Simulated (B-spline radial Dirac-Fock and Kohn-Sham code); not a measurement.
# 2p3/2 emission of Bh²⁺

System: the Bh²⁺ ion in the configuration [Rn] 5f14 6d4 7s1 (predicted ground configuration).

Input of the calculation (task.json; shells as n, l, electrons):

```json
{"items": [{
  "Z": 107,
  "q": 2,
  "cfg": [[1, 0, 2], [2, 0, 2], [2, 1, 6], [3, 0, 2], [3, 1, 6], [3, 2, 10], [4, 0, 2], [4, 1, 6], [4, 2, 10], [4, 3, 14], [5, 0, 2], [5, 1, 6], [5, 2, 10], [5, 3, 14], [6, 0, 2], [6, 1, 6], [6, 2, 4], [7, 0, 1]],
  "A": 270,
  "rrms": 5.9733,
  "do": ["binding", "quiet", "decay"],
  "holes": ["K", "L1", "L2", "L3", "M1", "M2", "M3", "M4", "M5", "N1", "N2", "N3", "N4", "N5", "N6", "N7"]
}]}
```

Launch: `python xray_run.py task.json out`

Calculated with a radial atomic solver, using independent-particle radiative and Coulomb Auger rates from relativistic LDA hole-state orbitals, with Dirac-Fock energies.

```tsv
line	multipole	energy (eV)	rate (s⁻¹)	share (%)
L3-M1	E1	15442.2	6.16e+14	5.61
L3-M2	E2	15926.2	8.31e+12	0.0757
L3-M3	E2	17921.7	7.92e+12	0.0722
L3-M4	E1	18656.7	8.08e+14	7.36
L3-M5	E1	19013.6	7.08e+15	64.5
L3-N1	E1	21912.6	1.60e+14	1.45
L3-N3	E2	22704.6	2.29e+12	0.0209
L3-N4	E1	23060.4	1.72e+14	1.56
L3-N5	E1	23155.5	1.61e+15	14.7
L3-N6	E2	23624.6	3.79e+12	0.0346
L3-N7	E2	23651.3	2.05e+13	0.186
L3-O1	E1	23818.5	4.58e+13	0.418
L3-O4	E1	24218.3	3.94e+13	0.359
L3-O5	E1	24240.7	3.71e+14	3.38
L3-P1	E1	–	1.03e+13	0.0934
L3-O7	E2	24416.5	3.85e+12	0.0351
L3-P5	E1	24451.7	1.54e+13	0.140
```

The listed lines hold 99.9 % of the radiative rate. A dash stands for an energy that rests on an unreliable hole state. The radiative width is 7.22 eV in the length form and 7.34 eV in the velocity form; the two differ because the transition energies are not eigenvalue differences of the potential that gave the orbitals.
